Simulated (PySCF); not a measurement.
## Ionisation energy of Cm(67+) by level of theory

Cm(67+) [Ar] 3d10 4s1 [4s1/2^1, M_J = 1/2] → Cm(68+) [Ar] 3d10, as a difference of total energies. All numbers are calculated (PySCF 2.14, the two-component X2C-1e Hamiltonian, in an even-tempered Gaussian basis (15 s from 13 bohr⁻², ratio 2.8; 14 p from 17 bohr⁻², ratio 2.8; 8 d from 30 bohr⁻², ratio 2.8; 4 f from 66 bohr⁻², ratio 3)). Correlated levels: [Ne] frozen; the 76 highest virtual spinors dropped. "Screened" scales the spin-orbit matrix elements by Boettger's factors to mimic the two-electron term; Breit and QED terms are absent.

```tsv
method	ionisation energy (eV)
GHF (spin-free)	5173.3
GMP2 (spin-free)	5174.7
GHF (screened spin-orbit)	5171.5
GMP2 (screened spin-orbit)	5172.9
```

Breit and QED terms and the two-electron picture change are absent.

For comparison: 5200 ± 40 eV (theoretical estimate listed by NIST; NIST Atomic Spectra Database, ionization energies).
